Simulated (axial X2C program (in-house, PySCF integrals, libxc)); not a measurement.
# Estimating the spin–orbit splitting of the π levels of NhF

Computed with an in-house all-electron X2C program for linear molecules (integrals from PySCF). Spin-free means the one-electron spin-free X2C Hamiltonian; two-component (2c) means X2C with spin–orbit coupling and atomic mean-field two-electron Coulomb and Gaunt terms, so the difference of the two also holds small scalar two-electron terms. Basis: Nh dyall-cv3z [14s16p11d8f1g], F dyall-av3z [7s6p3d2f] (cores contracted in-house); Gaussian nuclei, density fitting, unrestricted open shells. Masses: Nh 286 u (mass number), F 18.998 u.

Hartree–Fock at 2.202 Å, closed shell. Valence p splittings ε(p3/2) − ε(p1/2) of spherical Dirac–Hartree–Fock atoms with fractionally filled p shells: F 2p 0.072 eV.

```csv
"filled π level (eV), spin-free",F p share,Nh p share
-12.98,0.95,< 0.02
```

Task: In first order a p shell splits by 3ζ/2 and a π orbital by ζ. Estimate the splitting of each π level from the shares.

Result: level -12.98 eV: (2/3) × (0.95 × 0.072) = 0.05 eV.

The two-component Hartree–Fock calculation gives:

```json
{"ε(ω = 1/2) (eV)": "-13.538", "σ share of it": "0.01", "ε(ω = 3/2) (eV)": "-13.554", "splitting (eV)": "-0.02", "estimate (eV)": "0.05"}
```

The estimate leaves out the mixing of π1/2 with σ1/2 levels, which pushes the ω = 1/2 spinor up or down, the d and f parts of the orbital, small shares of the strongly split outer-core p shell of a metal, the Gaunt term (absent from the atomic values), and the change of the atomic p orbitals with charge; Löwdin shares depend on the basis.

Timing: 3 timed runs behind this (inputs of 2 atoms) needed 3.5 to 54 s of wall time each, on one thread of Intel Xeon at 2.3 GHz. The hosts were shared with other jobs.
